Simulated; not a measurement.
Born–Oppenheimer molecular dynamics of ClH₃Sn (5 atoms, charge 0, multiplicity 1). It starts at the highest image of a converged band, a first-order saddle point between two minima.

These are results of RKS CAM-B3LYP-D4/def2-SVP, not measurements.

```json
{"ensemble": "NVE (velocity Verlet)", "time step": "0.5 fs", "steps asked": "200", "starting velocities drawn for": "100 K", "seed": "2590"}
```

Frames 1 fs apart, positions in Å, forces in eV/Å.

Velocities at 70 fs (Å/ps):

```
Sn -2.70 -0.03 -1.49
Cl 7.01 0.08 9.75
H -21.28 4.46 -3.69
H 50.33 -28.23 -78.82
H 41.84 24.02 -85.02
```

```xyz
5
Properties=species:S:1:pos:R:3:forces:R:3 time_fs=70 energy_less_start_eV=-1.308 T=3473
Sn 0.270 0.000 -0.334 -0.16 -0.02 -2.47
Cl 1.212 0.000 1.741 -0.40 0.00 1.95
H 1.863 -0.032 -0.815 0.54 0.01 -1.04
H -0.538 1.327 -1.090 0.02 0.14 0.76
H -0.554 -1.304 -1.118 -0.01 -0.13 0.80
5
Properties=species:S:1:pos:R:3:forces:R:3 time_fs=71 energy_less_start_eV=-1.181 T=3144
Sn 0.268 0.000 -0.335 -0.03 -0.11 -2.33
Cl 1.219 0.000 1.751 -0.54 0.00 1.66
H 1.844 -0.028 -0.824 0.81 0.00 -1.02
H -0.488 1.299 -1.165 -0.14 0.35 0.79
H -0.513 -1.280 -1.199 -0.10 -0.24 0.89
5
Properties=species:S:1:pos:R:3:forces:R:3 time_fs=72 energy_less_start_eV=-1.050 T=2807
Sn 0.265 0.000 -0.337 0.19 -0.18 -2.23
Cl 1.226 0.000 1.761 -0.67 0.00 1.36
H 1.834 -0.023 -0.842 0.92 -0.01 -0.94
H -0.439 1.275 -1.233 -0.27 0.52 0.83
H -0.472 -1.259 -1.272 -0.17 -0.33 0.98
5
Properties=species:S:1:pos:R:3:forces:R:3 time_fs=73 energy_less_start_eV=-0.928 T=2492
Sn 0.262 0.000 -0.339 0.55 -0.23 -2.20
Cl 1.232 0.000 1.772 -0.79 -0.01 1.05
H 1.832 -0.019 -0.870 0.84 -0.02 -0.78
H -0.393 1.256 -1.292 -0.37 0.64 0.86
H -0.433 -1.241 -1.335 -0.23 -0.39 1.07
5
Properties=species:S:1:pos:R:3:forces:R:3 time_fs=74 energy_less_start_eV=-0.817 T=2207
Sn 0.260 0.000 -0.341 1.00 -0.24 -2.23
Cl 1.239 0.000 1.783 -0.89 -0.01 0.74
H 1.838 -0.014 -0.904 0.60 -0.03 -0.57
H -0.350 1.243 -1.344 -0.43 0.70 0.92
H -0.396 -1.227 -1.388 -0.29 -0.43 1.14
5
Properties=species:S:1:pos:R:3:forces:R:3 time_fs=75 energy_less_start_eV=-0.717 T=1948
Sn 0.257 0.000 -0.344 1.49 -0.21 -2.30
Cl 1.245 0.000 1.795 -0.97 -0.01 0.44
H 1.849 -0.010 -0.945 0.28 -0.03 -0.33
H -0.311 1.237 -1.386 -0.47 0.71 0.99
H -0.362 -1.217 -1.430 -0.33 -0.46 1.20
5
Properties=species:S:1:pos:R:3:forces:R:3 time_fs=76 energy_less_start_eV=-0.626 T=1713
Sn 0.255 0.000 -0.346 1.96 -0.15 -2.37
Cl 1.251 0.000 1.806 -1.05 -0.01 0.16
H 1.864 -0.007 -0.988 -0.05 -0.04 -0.09
H -0.277 1.238 -1.419 -0.49 0.68 1.06
H -0.331 -1.212 -1.460 -0.38 -0.48 1.24
5
Properties=species:S:1:pos:R:3:forces:R:3 time_fs=77 energy_less_start_eV=-0.547 T=1511
Sn 0.252 0.000 -0.349 2.37 -0.06 -2.42
Cl 1.257 0.000 1.818 -1.11 -0.01 -0.11
H 1.878 -0.004 -1.032 -0.33 -0.05 0.14
H -0.247 1.245 -1.442 -0.51 0.62 1.13
H -0.303 -1.211 -1.479 -0.42 -0.50 1.25
5
Properties=species:S:1:pos:R:3:forces:R:3 time_fs=78 energy_less_start_eV=-0.489 T=1362
Sn 0.250 0.000 -0.352 2.69 0.03 -2.41
Cl 1.262 0.000 1.829 -1.16 -0.01 -0.35
H 1.888 -0.001 -1.075 -0.56 -0.05 0.33
H -0.223 1.258 -1.454 -0.51 0.53 1.19
H -0.280 -1.215 -1.486 -0.47 -0.51 1.24
5
Properties=species:S:1:pos:R:3:forces:R:3 time_fs=79 energy_less_start_eV=-0.459 T=1286
Sn 0.248 -0.001 -0.355 2.93 0.14 -2.33
Cl 1.267 0.000 1.841 -1.20 -0.01 -0.57
H 1.894 0.002 -1.115 -0.70 -0.05 0.48
H -0.203 1.276 -1.455 -0.52 0.44 1.23
H -0.261 -1.223 -1.480 -0.51 -0.51 1.19
5
Properties=species:S:1:pos:R:3:forces:R:3 time_fs=80 energy_less_start_eV=-0.464 T=1297
Sn 0.247 -0.001 -0.358 3.10 0.24 -2.19
Cl 1.272 0.000 1.852 -1.23 -0.01 -0.76
H 1.893 0.003 -1.150 -0.77 -0.06 0.59
H -0.188 1.298 -1.444 -0.53 0.35 1.23
H -0.247 -1.237 -1.464 -0.56 -0.52 1.13
5
Properties=species:S:1:pos:R:3:forces:R:3 time_fs=81 energy_less_start_eV=-0.505 T=1404
Sn 0.245 -0.001 -0.361 3.19 0.34 -1.98
Cl 1.276 0.000 1.863 -1.26 -0.02 -0.93
H 1.884 0.005 -1.180 -0.78 -0.06 0.65
H -0.178 1.324 -1.421 -0.55 0.26 1.22
H -0.239 -1.255 -1.437 -0.61 -0.52 1.05
```

Of the whole run (100 fs, mean temperature of the second half 2965 K): The conserved energy stayed within 0.24 meV per atom of its start (net change -0.14 meV per atom), so the integration is sound. The kinetic energy rose, since the run started high on the potential surface and went downhill. A run of 0.1 ps of so small a system gives no equilibrium averages. The orbitals stay closed-shell, which can raise the energy where a bond breaks towards radicals; this wasn't checked here.

Time of the run: 2.3 min on 2 threads of AMD EPYC 9R45 96-Core Processor (Zen 5), with other jobs on the host, peak memory 0.15 GiB.
